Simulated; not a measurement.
`[CH3][In]([Cl])[N]=C=O` + `N[SiH](Cl)Cl` → `[CH3][In]([NH2])[Cl]` + `O=C=N[SiH](Cl)Cl`  (redistribution)

Gas-phase electronic energies from the program, PBE0-D4/def2-TZVP geometries. CCSD(T)/CBS adds triple-zeta CCSD(T) − MP2 to the extrapolated MP2 energy (def2 sets, frozen cores). Functionals use def2-TZVPP. Elements past krypton have def2 core potentials. For In outer-core shells are correlated without core-valence functions, which leaves a few kJ/mol of doubt a bond. One conformer a species, not always the lowest.

Is it downhill or uphill in electronic energy at CCSD(T)/CBS, and by how much? (An estimate is asked.)

The calculation gave: Uphill: ΔE = +26.8 kJ/mol.

What do these levels give: revPBE-D4, ωB97M-V, PBE-QIDH, revPBE, HF/def2-TZVPP, CCSD/CBS(def2)? (Estimate.)

The calculation gave: revPBE-D4 23.4, ωB97M-V 27.5, PBE-QIDH 28.8, revPBE 23.8, HF/def2-TZVPP 37.7, CCSD/CBS(def2) 27.8 kJ/mol.

Largest T1 diagnostic among the species: 0.015.

From PBE to PBE0 (25 % exact exchange), in def2-TZVPP and without D4, ΔE moves by +3.9 kJ/mol. Leaving LDA and LC-ωPBE aside and taking each functional with its dispersion term where it has one, the values, not all of them listed here, spread over 7.9 kJ/mol, from BLYP-D4 to BHLYP-D4. LDA lies −3.5 kJ/mol from PBE without D4. In def2-TZVPP, CCSD(T) changes the Hartree–Fock value by −9.7 kJ/mol (the triples alone add −0.9 kJ/mol) and MP2 changes it by −11.7 kJ/mol.

Wall times of runs on species here (7 to 9 atoms): BLYP-D4/def2-TZVPP single point (4 runs), 1.2 to 2.2 s each; PBE0-D4/def2-TZVP vibrational analysis (4 runs), 73 s to 2.7 min each. They ran on 2 to 4 threads of AMD EPYC 7R13 or Intel Xeon Platinum 8488C (where recorded). Some hosts were shared, and the program was a development build.
